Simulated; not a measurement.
Reactions of C2H4AlBrO, SMILES `C[CH]1[O][Al]1[Br]`.

Calculated with an electronic-structure code (gas phase, PBE0-D4/def2-TZVP geometries, no zero-point term in ΔE). CBS: MP2 limit from def2 TZ/QZ plus the TZ coupled-cluster correction, frozen cores. This one scheme is used for every species, atoms too. For atomizations the MP2-based limit and the directly extrapolated one differ by several kJ/mol either way, and by 10 to 25 for some Ge, Se and Sn compounds, so smaller differences from it don't rank the levels. No spin–orbit coupling; open shells (•) take unrestricted orbitals. Spin–orbit coupling would lower the free atoms: a little for Al, C, O; clearly for Br. For Br outer-core shells are correlated without core-valence functions, so the limit isn't a true one: a few kJ/mol of doubt a bond, and 10 to 20 or more in all where bonds break to atoms. Scalar relativity is left out up to krypton. Each species was taken in one conformer, which may not be the lowest. Close contacts that the SMILES don't draw, and that count in the energies: Br···Al 2.71 Å in `O=[C]([AlH2])CBr`; O···Al 2.36 Å in `[Br][Al]1[CH2]O[CH2]1`.

**Question.** Order these by ΔE at CCSD(T)/CBS, lowest first. (Best estimate.)
A. `C[CH]1[O][Al]1[Br]` → `[Br][Al]1[CH2]O[CH2]1`
B. `C[CH]1[O][Al]1[Br]` → `O=[C]([AlH2])CBr`
C. `C[CH]1[O][Al]1[Br]` → Al• + Br• + 2 C• + 4 H• + O•
D. `C[CH]1[O][Al]1[Br]` + H₂ → `C[CH]1[O][AlH]1` + HBr

**Answer.** A (+81.4 kJ/mol), D (+136.1 kJ/mol), B (+201.3 kJ/mol), C (+3328.7 kJ/mol).

Largest T1 diagnostic: 0.018, for Al•.

Wall times of runs on species here (2 to 9 atoms): PBE0-D4/def2-TZVP relaxation (6 runs), 0.15 to 36 s each; PBE0-D4/def2-TZVP vibrational analysis (6 runs), 0.15 s to 2.6 min each. They ran on 2 to 4 threads of various AMD EPYC and Arm Neoverse processors (where recorded). Some hosts were shared, so the times are rough. The program was a development build.
